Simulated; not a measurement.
`O=Cc1ccc(C(=O)c2ccccc2)cc1` with charge +1. Charge 1, multiplicity 2. Geometry r2SCAN-D4/def2-SVP, that of the neutral singlet; atoms count from 1.

```tsv
atom	x (Å)	y (Å)	z (Å)
O1	3.284	-4.235	-1.010
C2	3.187	-3.237	-1.689
C3	2.388	-2.046	-1.315
C4	1.678	-2.031	-0.103
C5	0.918	-0.917	0.243
C6	0.871	0.202	-0.611
C7	0.141	1.466	-0.255
O8	0.570	2.540	-0.649
C9	-1.099	1.402	0.579
C10	-1.959	0.290	0.586
C11	-3.142	0.321	1.327
C12	-3.469	1.455	2.077
C13	-2.621	2.570	2.069
C14	-1.451	2.550	1.313
C15	1.609	0.195	-1.808
C16	2.350	-0.928	-2.164
H17	3.715	-3.150	-2.677
H18	1.743	-2.907	0.548
H19	0.378	-0.898	1.193
H20	-1.718	-0.592	-0.015
H21	-3.814	-0.542	1.316
H22	-4.391	1.475	2.665
H23	-2.881	3.460	2.650
H24	-0.784	3.415	1.271
H25	1.585	1.088	-2.438
H26	2.914	-0.946	-3.103
```

Estimate the Mulliken populations from the PBE0/def2-TZVP orbitals of the program.


```csv
atom,charge (e),spin (α − β)
O1,-0.21,0.06
C2,0.07,-0.02
C3,0.18,0.06
C4,-0.14,0.05
C5,-0.23,-0.03
C6,0.17,0.12
C7,0.25,-0.09
O8,-0.11,0.52
C9,0.17,0.15
C10,-0.25,-0.05
C11,-0.08,0.08
C12,-0.06,0.08
C13,-0.11,-0.03
C14,-0.15,0.06
C15,-0.14,0.04
C16,-0.16,-0.02
H17,0.12,0.01
H18,0.19,0.00
H19,0.20,0.00
H20,0.19,0.00
H21,0.18,0.00
H22,0.18,0.00
H23,0.18,0.00
H24,0.18,0.00
H25,0.18,0.00
H26,0.17,0.00
```
Mulliken values depend strongly on the basis.

Where does the spin sit?

Summed by element: O 0.59, C 0.41, H 0.00, of 1 unpaired in all. Largest on single atoms: O8 0.52, C9 0.15, C6 0.12.

And the Mayer bond orders between heavy atoms (over 0.3)?

O1–C2 2.08 (1.21 Å); C2–C3 0.90 (1.48 Å); C3–C4 1.30 (1.40 Å); C3–C16 1.34 (1.40 Å); C4–C5 1.43 (1.39 Å); C5–C6 1.27 (1.41 Å); C6–C7 0.98 (1.50 Å); C6–C15 1.30 (1.41 Å); C7–O8 1.78 (1.22 Å); C7–C9 1.01 (1.50 Å); C9–C10 1.30 (1.41 Å); C9–C14 1.27 (1.41 Å); C10–C11 1.47 (1.40 Å); C11–C12 1.34 (1.40 Å); C12–C13 1.39 (1.40 Å); C13–C14 1.46 (1.39 Å); C15–C16 1.44 (1.39 Å).
